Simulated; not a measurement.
The cluster C₇H₅⁺, relaxed as a singlet with RKS r2SCAN-D4/def2-SVP, starting from the GFN2-xTB geometry. Force threshold 0.02 eV/Å.

The restricted singlet is unstable towards broken spin symmetry in Hartree–Fock (as tested in another run); at r2SCAN-D4/def2-SVP this wasn't settled. Another isomer (singlet) lies 2.02 eV lower at PBE0-D4/def2-TZVP; other spin states weren't run for this one.

Start:

Cartesian coordinates in Å:
```
C 0.3958 -2.0748 1.0758
C 0.6215 -1.3791 0.1077
C -1.4373 0.8602 1.6758
C 0.9476 -0.6705 -1.0280
C -0.3319 1.3922 -0.6038
C 0.5172 0.6036 -1.3643
C -0.8967 1.0611 0.6085
H 0.1950 -2.6792 1.9170
H 0.8753 1.0163 -2.2981
H -0.5931 2.3781 -0.9796
H -1.9071 0.6798 2.6033
H 1.6136 -1.1877 -1.7143
```

```json
{"step": "1", "energy (eV)": "-7317.7657", "largest force component (eV/Å)": "0.890", "SCF passes": "19"}
{"step": "2", "energy (eV)": "-7317.8426", "largest force component (eV/Å)": "0.185", "SCF passes": "23"}
{"step": "3", "energy (eV)": "-7317.8449", "largest force component (eV/Å)": "0.101", "SCF passes": "24"}
{"step": "4", "energy (eV)": "-7317.8461", "largest force component (eV/Å)": "0.074", "SCF passes": "23"}
{"step": "5", "energy (eV)": "-7317.8462", "largest force component (eV/Å)": "0.022", "SCF passes": "24"}
{"step": "6", "energy (eV)": "-7317.8462", "largest force component (eV/Å)": "0.002", "SCF passes": "14"}
```

Force components are those of the run's own axes.

End:

Cartesian coordinates in Å:
```
C 0.460 -2.184 1.052
C 0.652 -1.430 0.104
C -1.504 0.968 1.700
C 0.957 -0.685 -1.025
C -0.342 1.401 -0.596
C 0.514 0.599 -1.356
C -0.929 1.108 0.626
H 0.279 -2.835 1.896
H 0.873 1.016 -2.301
H -0.589 2.391 -1.008
H -2.003 0.827 2.648
H 1.632 -1.177 -1.741
```

By distances, no bond broke or formed. The bond that changes most is C1–H8, from 1.06 to 1.08 Å (atoms count from 1).

No frequencies were taken in this run, so the end may be a saddle point.

Run time 7.5 s (4 threads of Arm Neoverse V2 on a shared host).
